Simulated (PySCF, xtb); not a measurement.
B(Me)2(vinyl) (C4H9B), SMILES C(B(C)C)=C.

GFN2-xTB in xtb at its own geometry gives an orbital gap of 3.73 eV and a dipole moment of 0.10 D.

The structure is a stationary point at B3LYP-D3(BJ)/def2-SVP. Other conformers were not sampled.

### Question
What does PBE/def2-TZVP in PySCF give? (The exact figures need the calculation; the answer reports its results.)

### Answer
gap 4.58 eV (levels -6.94 and -2.37 eV), dipole 0.36 D.
